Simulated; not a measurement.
The selenium ion Se27+, configuration [He] 2s1 2p3 3d1 (not the ground configuration). Method: Dirac Kohn-Sham, PBE, spin-unpolarised, spherical densities, finite nucleus; open shells fill j = l - 1/2 first; Fermi nuclear charge, rms radius 4.14 fm; computed with a radial shooting solver on a logarithmic mesh with Libxc functionals.

Spin-orbit splittings of the eigenvalues, e(l+1/2) - e(l-1/2), with zeta = 2 splitting/(2l+1) and mean radii in bohr:

| shell | occ. | splitting (eV) | zeta (eV) | <r> j=l-1/2 | <r> j=l+1/2 |
|---|---|---|---|---|---|
| 2p | 3 | 48.64 | 32.43 | 0.1571 | 0.1604 |
| 3p | 0 | 12.93 | 8.619 | 0.4157 | 0.4205 |
| 3d | 1 | 3.404 | 1.362 | 0.3618 | 0.3633 |

Run time: the calculation behind this took 0.07 s of wall time on one thread (processor not recorded).
